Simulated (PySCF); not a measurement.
[Ta(F)4(OCH3)], neutral singlet in the gas phase. 

Cartesian coordinates (Å):
```xyz
10

Ta    -0.1854     0.0528    -0.0032
F     -1.5815     0.2544    -1.2842
F      0.7180    -0.9295    -1.3451
F     -1.5650    -0.2695     1.2513
F      0.9631    -0.8356     1.2304
O      0.4397     1.7861     0.1096
C      0.8790     3.1227     0.1361
H      0.4525     3.6736    -0.7273
H      1.9863     3.1523     0.0790
H      0.5480     3.6052     1.0782
```
Charge 0, multiplicity 1.

All levels are single points at this geometry (PBE-D3(BJ)/def2-SVP); Pople sets use spherical d functions. Orbital energies aren't observables, and empty levels follow the basis.

```
level                                   HOMO (eV)  LUMO (eV)  gap (eV)  dipole (D)  vertical IE, Delta-SCF (eV)
--------------------------------------  ---------  ---------  --------  ----------  ---------------------------
PBE-D3(BJ)/def2-TZVP in PySCF               -8.49      -2.68      5.80        4.45                            –
TPSSh-D3(BJ)/def2-TZVP in PySCF             -9.27      -2.30      6.97        4.53                            –
BP86/6-31G* (LANL2DZ on Ta) in PySCF        -8.38      -2.76      5.62        4.52                            –
M06-2X/6-31G* (LANL2DZ on Ta) in PySCF     -11.65      -1.19     10.46        4.79                            –
PBE/6-31G* (LANL2DZ on Ta) in PySCF         -8.26      -2.64      5.62        4.49                            –
HF/6-31G* (LANL2DZ on Ta) in PySCF         -14.22       1.46     15.69        4.93                        11.92
```
